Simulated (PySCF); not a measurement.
Positional isomers: n-butane trifluoromethyl+silyl. Isolated molecules, 0 K electronic values unless said otherwise. One relaxed conformer stands for each flexible species; it need not be the lowest. Strings in code marks are SMILES.

The four lowest singlet excitations (Tamm–Dancoff). The numbers are results of M06-2X/def2-TZVP // B3LYP-D3(BJ)/def2-SVP in PySCF, not measurements. Excitations are Tamm–Dancoff values on a coarser integration grid. The basis has no diffuse functions, so Rydberg states are missing or too high.

| state | energy (eV) | wavelength (nm) | oscillator strength |
|---|---|---|---|
| S1 | 8.25 | 150 | 0.129 |
| S2 | 8.71 | 142 | 0.002 |
| S3 | 8.75 | 142 | 0.003 |
| S4 | 8.94 | 139 | 0.003 |

Q: Which member gives these states?
(A) `CC[C@@](C)([SiH3])C(F)(F)F` (C–C–C–Si torsion 56°)
(B) `FC(F)(F)CCCC[SiH3]`
(C) `C[C@@H]([SiH3])CCC(F)(F)F` (Si–C–C–C torsion -63°, C–C–C–C torsion -176°)
(D) `CCC[C@@H]([SiH3])C(F)(F)F` (C–C–C–C torsion 176°, C–C–C–Si torsion 59°)

A: B, `FC(F)(F)CCCC[SiH3]`
